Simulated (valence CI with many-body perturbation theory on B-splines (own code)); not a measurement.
## Questions on Ac XVIII

Method: valence CI with perturbative core correlation (CI+MBPT): four valence electrons over a frozen Dirac-Fock core [Xe] 4f14, radial functions for each j: 7 s, 7 p, 8 d, 6 f, 4 g, 1 h, with the one-electron correlation potential Σ1 (screened to all orders), the two-electron term Σ2, the three-electron term Σ3, Breit, model QED; selected single and double excitations, second order for the rest, scaled by the run's own slope (own B-spline code, finite nucleus).

No measured levels were compared; by estimate terms of the open shell hold to 2 to 4 % of their energy, and close levels can change places. Only levels of the ground parity were solved; by the run's estimate the other parity begins above the list, which can be wrong where configurations are misplaced.

Levels are named by their leading jj configuration (3d3/2^4 stands for four electrons in 3d with j = 3/2), which in mixed levels can hold well under half, so a name can repeat and another be missing.

Rates and lifetimes use the calculated energies. Strong lines usually hold to 10 to 20 %, long lifetimes can be off by a factor of two.

What is the ground level?

(5d3/2^4) J=0, composition 56 % 5d4 3P + 32 % 5d4 5D + 11 % 5d4 1S.

How well does LS coupling describe the low levels?

Among the lowest 20 levels the leading LS term, summed over configurations, holds 47 % on average. For single configurations the figures are 47 % in LS and 91 % in jj coupling. Terms mix most in the J = 4 level at 68438 cm⁻¹, where the leading one holds 29 %.

What is the ionisation energy?

390.98 eV; NIST lists 390 ± 3 eV (theoretical).

The calculation behind this took 64 s (wall time) on one thread of Arm Neoverse V2. The host was shared with other jobs, which can slow a run.
